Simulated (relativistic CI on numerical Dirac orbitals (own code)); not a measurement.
Calculated at this level of theory: Dirac-Coulomb-Breit CI, orbitals from a KLI potential per configuration, QED by a radiative potential, unscaled Slater integrals (own radial code, finite nucleus).

Configuration list: 1s², 1s2s, 1s2p, 1s3s, 1s3p, 1s3d, 1s4s, 1s4p, 1s4d, 1s4f, 1s5s, 1s5p, 1s5d, 1s5f, 1s5g, 1s6s, 1s6p, 1s6d, 2s². Levels of other configurations are missing.

At this charge energies of transitions that change n are usually good to better than 1 %, and those within a shell (Δn = 0) to a few per cent.

Outline of the computed level scheme of Md C. Lowest level of each configuration: 1s² ¹S0 at 0 eV; 1s2s ³S1 at 119690 eV; 1s2p ³P°1 at 119828 eV; 1s3s ³S1 at 144101 eV; 1s3p ³P°1 at 144133 eV; 1s3d ³D2 at 146223 eV; 1s4s ³S1 at 152302 eV; 1s4p ³P°1 at 152314 eV; 1s4d ³D2 at 153182 eV.

Some strong electric-dipole decays among the lowest 27 levels: 1s2p ¹P°1 → 1s² ¹S0 (7.1e+16 s⁻¹); 1s2p ³P°1 → 1s² ¹S0 (4.5e+16 s⁻¹); 1s3p ¹P°1 → 1s² ¹S0 (2.1e+16 s⁻¹); 1s3p ³P°1 → 1s² ¹S0 (9.3e+15 s⁻¹); 1s4p ¹P°1 → 1s² ¹S0 (8.7e+15 s⁻¹); 1s3d ³D2 → 1s2p ³P°1 (6.7e+15 s⁻¹); 1s3d ³D3 → 1s2p ³P°2 (6.3e+15 s⁻¹); 1s3d ¹D2 → 1s2p ¹P°1 (5.7e+15 s⁻¹).

LS names give the leading component of a level, which can be under half, so a name can repeat, a term be missing and a line seem to break the LS rules.

Run time: a run of the calculation behind this needed 2.6 s (wall time) on one thread (processor not recorded).
